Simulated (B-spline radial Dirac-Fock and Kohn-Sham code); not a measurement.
**Compton profile of Bh⁹⁸⁺**

System: the Bh⁹⁸⁺ ion, [He] 2s2 2p5 (predicted ground configuration).

Method: the impulse approximation on relativistic Hartree-Fock (Dirac-Fock) wave functions, averaged over the configuration. Computed with an atomic code on a B-spline grid. pz is in atomic units of momentum; subshell profiles are per electron, for a selection of subshells; open shells are spread over both j values by their weights.

```csv
pz,J total,J 1s1/2,J 2s1/2,J 2p3/2
0,0.1096,0.00569,0.0205,0.0124
1.8,0.1094,0.00569,0.0203,0.0124
2,0.1093,0.00569,0.0203,0.0124
2.5,0.1091,0.00569,0.0202,0.0124
3,0.1089,0.00568,0.0201,0.0124
4,0.1084,0.00568,0.0199,0.0124
5,0.1077,0.00567,0.0196,0.0124
7,0.1059,0.00564,0.0187,0.0124
10,0.1022,0.00559,0.0171,0.0123
15,0.09356,0.00548,0.0138,0.0118
20,0.08266,0.00532,0.0103,0.0110
30,0.05910,0.00490,0.00467,0.00819
40,0.03954,0.00439,0.00180,0.00525
60,0.01808,0.00333,0.000508,0.00173
100,0.005829,0.00169,0.000413,0.000186
```

J(0) = 0.1096. The 2p3/2 subshell gives the largest part, 38 %.

Mean momentum ⟨p⟩ by subshell (a.u.): 1s1/2 156, 2s1/2 55.9, 2p1/2 71.2, 2p3/2 50.7.
